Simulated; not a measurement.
Values are calculated unless marked as measured or tabulated.
Kr2+, configuration [Ar] 3d10 4s2 4p3 4d1 (not the ground configuration). Code: a radial shooting solver on a logarithmic mesh with Libxc functionals. Model: scalar-relativistic Kohn-Sham, r2SCAN, spin-polarised, spherical densities, finite nucleus; open shells are filled with parallel spins first; meta-GGA in the generalised Kohn-Sham scheme; Fermi nuclear charge, rms radius 4.1884 fm.

Normalised radial functions P(r) = r R(r), r in bohr:

r,3d down,4s down
0.001395,0.0000,0.0299
0.001861,0.0000,0.0388
0.002482,0.0000,0.0501
0.00331,0.0000,0.0641
0.00438,0.0001,0.0806
0.005842,0.0002,0.1006
0.007791,0.0004,0.1229
0.01039,0.0009,0.1460
0.01386,0.0019,0.1663
0.01849,0.0043,0.1782
0.02446,0.0092,0.1734
0.03262,0.0197,0.1412
0.04351,0.0412,0.0715
0.05803,0.0830,-0.0378
0.0774,0.1598,-0.1697
0.1032,0.2900,-0.2780
0.1366,0.4828,-0.2928
0.1822,0.7465,-0.1547
0.243,1.0368,0.1250
0.3241,1.2695,0.4054
0.4323,1.3414,0.4648
0.5765,1.1941,0.1743
0.769,0.8770,-0.3494
1.017,0.5234,-0.7968
1.357,0.2355,-0.9378
1.81,0.0764,-0.7244
2.414,0.0165,-0.3784
3.22,0.0021,-0.1272
4.294,0.0001,-0.0248
5.682,0.0000,-0.0026
7.578,0.0000,-0.0001
10.11,0.0000,0.0000

3d down: eigenvalue -111.41 eV, 0 radial nodes, <r> = 0.552 bohr, 90 % of the charge inside 0.901 bohr. 4s down: eigenvalue -46.142 eV, 3 radial nodes at r = 0.0531, 0.216, 0.639 bohr, <r> = 1.48 bohr, 90 % of the charge inside 2.17 bohr.

Timing: the calculation behind this took 0.22 s on one thread (processor not recorded).
